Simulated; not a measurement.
Dispersion coefficients C6 (hartree bohr^6) between ground-configuration atoms and ions, from the Casimir-Polder integral (3/pi) of alpha_A(iw) alpha_B(iw). Method: scalar-relativistic Kohn-Sham, LDA (Slater exchange, Perdew-Wang correlation), spin-unpolarised, spherical densities, finite nucleus; Fermi nuclear charge, rms radius of each element as measured or else 0.836 A^(1/3) + 0.57 fm; computed with a radial shooting solver on a logarithmic mesh with Libxc functionals. Response by self-consistent Sternheimer equations with the Hartree and adiabatic LDA kernel, the relativistic mass of each level held fixed and spin-orbit coupling left out. For heavy and open-shell atoms this level of theory can miss by tens of per cent.

| C6 | Hg | Tl+ | Pb2+ | Bi3+ | At5+ | Rn6+ | Fr7+ | Ra8+ |
|---|---|---|---|---|---|---|---|---|
| Hg | 328.1 |  |  |  |  |  |  |  |
| Tl+ | 223.5 | 155.7 |  |  |  |  |  |  |
| Pb2+ | 166.5 | 117.8 | 89.96 |  |  |  |  |  |
| Bi3+ | 130.2 | 93.15 | 71.74 | 57.58 |  |  |  |  |
| At5+ | 86.89 | 63.20 | 49.27 | 39.93 | 28.10 |  |  |  |
| Rn6+ | 73.05 | 53.48 | 41.90 | 34.08 | 24.14 | 20.78 |  |  |
| Fr7+ | 62.25 | 45.84 | 36.07 | 29.44 | 20.96 | 18.09 | 15.78 |  |
| Ra8+ | 53.63 | 39.70 | 31.36 | 25.67 | 18.37 | 15.89 | 13.88 | 12.24 |

Static polarisabilities (bohr^3): Hg ([Hg]) 33.77, Tl+ ([Hg]) 19.33, Pb2+ ([Hg]) 12.95, Bi3+ ([Hg]) 9.389, At5+ ([Hg]) 5.630, Rn6+ ([Hg]) 4.546, Fr7+ ([Hg]) 3.741, Ra8+ ([Hg]) 3.126. The combination rule 2 Ca Cb / ((alpha_b/alpha_a) Ca + (alpha_a/alpha_b) Cb) gives 18.27 for Ra8+-At5+, against 18.37 from the integral.

Time and hardware: 8 timed runs behind this needed 1.1 to 5.9 s of wall time each (median 1.3 s), on one thread (processor not recorded).
